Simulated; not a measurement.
Results at the PBE0-D4/def2-TZVP geometry: HOMO energy (PBE/def2-TZVPP) -6.34 eV; HOMO energy (B3LYP/def2-TZVPP) -7.56 eV; HOMO–LUMO gap (B3LYP/def2-TZVPP) 7.53 eV.

Each molecule was computed in one conformer, which needn't be the lowest.

Task: Which molecule gave them?
A. `FBSCF`
B. `OC1CCS1`
C. `CBC[SiH2]O`
D. `NB(F)[O][GeH3]`

Result: D. The others give `OC1CCS1`: -5.32, -6.33, 6.06; `CBC[SiH2]O`: -7.08, -8.37, 7.28; `FBSCF`: -7.13, -8.10, 7.03.

B3LYP here is the variant with VWN-RPA as its local correlation; programs differ in this.

Wall-clock times of runs on species here: PBE0-D4/def2-TZVP vibrational analysis (2 runs), 2.3 to 3 min each. They ran on 2 to 4 threads of Arm Neoverse V1 or virtual AMD Turin. Shared hosts; development build.
